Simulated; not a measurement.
Q: Isoelectronic series with 16 electrons, each ion in its NIST ground configuration. Method: Dirac Kohn-Sham, PBE, spin-unpolarised, spherical densities, finite nucleus; open shells fill j = l - 1/2 first; Fermi nuclear charge, rms radius of each element as measured or else 0.836 A^(1/3) + 0.57 fm; computed with a radial shooting solver on a logarithmic mesh with Libxc functionals. Total energies (hartree) and orbital eigenvalues (hartree):

| ion | configuration | E (hartree) | 3p3/2 | 3p1/2 | 3s1/2 |
|---|---|---|---|---|---|
| Dy50+ | [Ne] 3s2 3p4 | -9706.6057 | -164.3349 | -172.0315 | -177.4502 |
| Tm53+ | [Ne] 3s2 3p4 | -10715.0166 | -183.4130 | -192.9110 | -198.7104 |
| Hf56+ | [Ne] 3s2 3p4 | -11783.5555 | -203.5786 | -215.2061 | -221.3996 |
| Re59+ | [Ne] 3s2 3p4 | -12914.7266 | -224.8415 | -238.9746 | -245.5783 |
| Pt62+ | [Ne] 3s2 3p4 | -14111.1205 | -247.2121 | -264.2815 | -271.3113 |
| Po68+ | [Ne] 3s2 3p4 | -16712.0002 | -295.3206 | -319.8134 | -327.7452 |
| Fr71+ | [Ne] 3s2 3p4 | -18123.5320 | -321.0822 | -350.2159 | -358.6206 |
| Th74+ | [Ne] 3s2 3p4 | -19614.9119 | -347.9986 | -382.5158 | -391.4088 |
| Np77+ | [Ne] 3s2 3p4 | -21191.6372 | -376.0826 | -416.8385 | -426.2408 |
| Cm80+ | [Ne] 3s2 3p4 | -22858.4202 | -405.3487 | -453.3264 | -463.2375 |
| Es83+ | [Ne] 3s2 3p4 | -24622.5559 | -435.8106 | -492.1490 | -502.5710 |
| No86+ | [Ne] 3s2 3p4 | -26491.3925 | -467.4833 | -533.5032 | -544.4192 |
| Db89+ | [Ne] 3s2 3p4 | -28473.7548 | -500.3820 | -577.6230 | -588.9918 |
| Hs92+ | [Ne] 3s2 3p4 | -30581.3164 | -534.5217 | -624.7929 | -636.5592 |

Estimate the row of Tl65+ ([Ne] 3s2 3p4).

A: E (hartree) -15375.7766; 3p3/2 -270.7013; 3p1/2 -291.2001; 3s1/2 -298.6729.

Cost: 15 timed runs behind this needed 0.05 s of wall time each, on one thread (processor not recorded).
